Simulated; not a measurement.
Species: Sg91+. Configuration: [Ne] 3s2 3p3.

Calculated with a radial shooting solver on a logarithmic mesh with Libxc functionals: scalar-relativistic Kohn-Sham, PBEsol, spin-unpolarised, spherical densities, point nucleus.

Energy parts (eV):
part                       energy
total                  -772453.33
kinetic                1067543.71
electron-nucleus      -1885406.93
Hartree                  52474.01
exchange-correlation     -7064.12

Orbitals (lengths in bohr, moments of r in powers of bohr; <r^-3> diverges for s and p1/2; r(90%) holds 90 % of the orbital's charge):
| orbital | occ. | eigenvalue (eV) | <r> | <r^-3> | r(90%) | <r^4> |
|---|---|---|---|---|---|---|
| 1s | 2 | -175973.8 | 0.01081 | - | 0.0204 | 8.644e-08 |
| 2s | 2 | -42154.41 | 0.04505 | - | 0.0709 | 0.00001053 |
| 2p | 6 | -34748.48 | 0.04412 | 91390 | 0.0723 | 0.00001140 |
| 3s | 2 | -16738.85 | 0.1117 | - | 0.164 | 0.0003037 |
| 3p | 3 | -14635.48 | 0.1169 | 27400 | 0.174 | 0.0003838 |
| 3d | 0 | -13502.39 | 0.1052 | 2689 | 0.160 | 0.0002689 |
| 4s | 0 | -8791.471 | 0.2117 | - | 0.299 | 0.003537 |
| 4p | 0 | -7951.714 | 0.2232 | 11260 | 0.318 | 0.004481 |

The highest occupied level is 3p at -14635.5 eV. Summed over all electrons, <r^2> = 0.09572 bohr^2, which gives a Langevin (diamagnetic) susceptibility term of -0.0758 x 10^-6 cm^3/mol. For comparison, the ionisation energy in NIST's Atomic Spectra Database is 14200 eV (theoretical). In exact Kohn-Sham theory the highest level is minus the ionisation energy, but local and semilocal functionals leave it too shallow, through self-interaction and a potential that decays too fast; potentials with the right tail come closer. The density falls to 0.001 e/bohr^3 at r = 0.38 bohr.

Beside tabulated values, note that spin-unpolarised runs miss the spin-polarisation part of the exchange energy of open shells, and scalar-relativistic runs lack spin-orbit coupling.

Cost: the calculation behind this took 0.11 s on one thread (processor not recorded).
